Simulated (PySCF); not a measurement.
CBr3F.
Z-matrix (Å and degrees, PBE0-D3(BJ)/def2-SVP geometry), rows numbered from 1:
```
F 
C   1  1.3248
Br  2  1.9353  1  108.54
Br  2  1.9354  1  108.61  3  -119.96
Br  2  1.9353  1  108.58  3   119.99
```

Method: core-valence-separated Tamm–Dancoff BHandHLYP/aug-pcX-1 (def2-SVPD on Br) in PySCF, non-relativistic, gas phase, PBE0-D3(BJ)/def2-SVP geometry. Absolute energies from this functional tend to lie a few eV below measured edges; no shift was applied.

What does the F 1s absorption edge look like?

```
E (eV)       f  core hole on                 main final orbital
685.58  0.0209            F1                        LUMO (72 %)
686.91  0.0135            F1  LUMO+1/LUMO+2 (2 roots, f summed)
687.05  0.0204            F1                             spread
688.77  0.0061            F1                      LUMO+3 (46 %)
689.84  0.0045            F1  LUMO+4/LUMO+5 (2 roots, f summed)
```

The first line with a tenth or more of the strongest one's intensity is at 685.58 eV (f = 0.021), with the hole on F1 (alkyl fluorine). It is also the strongest listed.

What does the C 1s absorption edge look like?

| E (eV) | f | core hole on | main final orbital |
| --- | --- | --- | --- |
| 288.29 | 0.0333 | C2 | LUMO (91 %) |
| 288.33 | 0.1806 | C2 | LUMO+1/LUMO+2 (2 roots, f summed) |
| 291.71 | 0.0420 | C2 | LUMO+12 (30 %) |
| 293.86 | 0.0008 | C2 | LUMO+3 (84 %) |
| 294.62 | 0.0008 | C2 | LUMO+4/LUMO+5 (2 roots, f summed) |

The first line with a tenth or more of the strongest one's intensity is at 288.29 eV (f = 0.033), with the hole on C2 (sp3 C–F carbon). The strongest listed is at 288.33 eV (f = 0.181, sum of 2; C2).

Roots within 0.03 eV whose holes lie on the same, on equivalent or on shared atoms are summed into one line, and the highest roots are left out, as the search may have cut off their partners. Final orbitals are the ground state's empty Kohn–Sham orbitals.

What are the wavelength and the wavenumber of the 686.91 eV line?

λ = 12398.42 eV Å/686.91 eV = 18.050 Å; 5.5403 × 10⁶ cm⁻¹.

The list ends where the root search ended, not at a threshold. The BHandHLYP/aug-pcX-1 (def2-SVPD on Br) calculation is non-relativistic and has no spin–orbit coupling, an omission that weighs most on bromine.

Cost: the PySCF run behind this (5 atoms in its input) took 28 s (wall time) on one thread (processor not recorded).
